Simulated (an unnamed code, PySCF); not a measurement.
System: C₂H₁₀OSi₂, net charge 0, singlet state. 
Coordinates optimised at B3LYP-D3(BJ)/def2-TZVP (unnamed code):
SMILES: C[SiH2]O[SiH2]C
```xyz
15

C     -2.6212     1.0509     0.2830
Si    -1.5864    -0.4112    -0.2267
O     -0.0018    -0.0485    -0.0061
Si     1.5574    -0.5405    -0.1403
C      2.6789     0.8309     0.4338
H     -2.3768     1.9295    -0.3171
H     -3.6837     0.8335     0.1496
H     -2.4550     1.2983     1.3333
H     -1.9350    -1.6023     0.5878
H     -1.8202    -0.7395    -1.6555
H      1.7608    -1.7570     0.6859
H      1.8426    -0.8859    -1.5557
H      2.5373     1.7288    -0.1708
H      3.7259     0.5288     0.3528
H      2.4794     1.0867     1.4762
```

PBE beside other levels, property by property. Correlated levels leave the core frozen unless marked. UHF or UKS for open shells. Spin-orbit coupling is left out. No relativistic terms. Basis-set limits of correlation are two-point, X^-3; Hartree-Fock from the larger set. [CCSD(T)-MP2]/basis is that difference in the basis named. Rows marked 298 K are enthalpies with B3LYP-D3(BJ) harmonic zero-point and thermal terms from PySCF. Atomisation energies are electronic, to ground-state atoms; the column to compare with has the core term from cc-pwCVTZ added, other frozen-core levels have none. The coupled-cluster column (unnamed code) is a level with limits of its own: (a) RI-MP2/CBS(cc-pV(T+d)Z,cc-pV(Q+d)Z)+[CCSD(T)-MP2]/cc-pV(T+d)Z; (b) CCSD(T)/CBS(cc-pV(T+d)Z,cc-pV(Q+d)Z).

| property | r2SCAN-D4/def2-TZVPD (unnamed code + dftd4) | B2PLYP-D3(BJ)/def2-TZVPD (unnamed code + dftd3) | CCSD(T)/cc-pV(T+d)Z (unnamed code) | coupled cluster |
|---|---|---|---|---|
| atomisation energy (kcal/mol) | 1307.7 | 1295.7 | 1279.7 | 1315.1 (b) |
| C-H bond dissociation enthalpy, 298 K, to [CH2][SiH2]O[SiH2]C + H atom (kcal/mol) | 96.7 | 99.5 | 100.7 | 101.9 (b) |
| O-Si bond dissociation enthalpy, 298 K, to C[SiH2] + C[SiH2][O] (kcal/mol) | 123.4 | 130.3 | 130.5 | 134.3 (a) |
| proton affinity at O, enthalpy at 298 K, to C[SiH2][OH+][SiH2]C (kcal/mol) | 189.1 | 189.4 | 191.0 | 189.4 (b) |
| C-Si bond dissociation enthalpy, 298 K, to C[SiH2]O[SiH2] + [CH3] (CH3) (kcal/mol) | 85.2 | 89.4 | 90.6 | 93.0 (b) |

### Question
What does PBE/def2-TZVPD (unnamed code) give for each property, and on which side of coupled cluster does it fall?

### Answer

- atomisation energy: PBE lies 15.5 kcal/mol below coupled cluster; PBE gives 1299.6 kcal/mol.
- C-H bond dissociation enthalpy, 298 K, to [CH2][SiH2]O[SiH2]C + H atom: PBE lies 3.5 kcal/mol below coupled cluster; PBE gives 98.4 kcal/mol.
- O-Si bond dissociation enthalpy, 298 K, to C[SiH2] + C[SiH2][O]: PBE lies 14.6 kcal/mol below coupled cluster; PBE gives 119.7 kcal/mol.
- proton affinity at O, enthalpy at 298 K, to C[SiH2][OH+][SiH2]C: PBE lies 1.0 kcal/mol above coupled cluster; PBE gives 190.4 kcal/mol.
- C-Si bond dissociation enthalpy, 298 K, to C[SiH2]O[SiH2] + [CH3] (CH3): PBE lies 5.8 kcal/mol below coupled cluster; PBE gives 87.2 kcal/mol.
